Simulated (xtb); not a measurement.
ITl, singlet, geometry from GFN2-xTB (such geometries of metal compounds can be far from the true shape).

Input for xtb:
```
$ xtb mol.xyz --gfn 2 --opt --json

# file mol.xyz
2

Tl    -0.00000000    -0.00000000    -1.11644266
I      0.00000000     0.00000000     1.70626142
```

### Question
Estimate the dipole moment that xtb 6.7.1 with GFN2-xTB returns for this input.

### Answer
8.76 D

### Question
What total energy at the end of the optimisation does GFN2-xTB give?

### Answer
-10.978562 Ry

### Question
Give the HOMO-LUMO gap at the level GFN2-xTB.

### Answer
6.46 eV
